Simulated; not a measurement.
All-electron atom: Fe4+ in [Ne] 3s2 3p5 3d4 4p1 (not the ground configuration). Method: scalar-relativistic Kohn-Sham, r2SCAN, spin-unpolarised, spherical densities, finite nucleus; meta-GGA in the generalised Kohn-Sham scheme; Fermi nuclear charge, rms radius 3.7377 fm; computed with a radial shooting solver on a logarithmic mesh with Libxc functionals.

Normalised radial functions P(r) = r R(r), r in bohr:

```
   r/bohr * 2p (the largest magnitude, 1.99, reaches the edge; | marks zero)
 0.008437 |*
  0.01107 | *
  0.01442 |  *
  0.01893 |   *
  0.02465 |      *
  0.03235 |         *
  0.04212 |              *
  0.05529 |                      *
    0.072 |                              *
   0.0945 |                                        *
   0.1231 |                                                 *
   0.1615 |                                                      *
   0.2103 |                                                     *
   0.2761 |                                             *
   0.3595 |                                *
   0.4718 |                 *
   0.6144 |       *
   0.8064 | *
     1.05 *
    1.378 *
    1.795 *
    2.356 *
    3.068 *
    4.026 *
    5.243 *
    6.882 *
    8.961 *
```

2p: eigenvalue -781.54 eV, 0 radial nodes, <r> = 0.235 bohr, 90 % of the charge inside 0.385 bohr.

Timing: the run behind this took 0.08 s of wall time on one thread (processor not recorded).
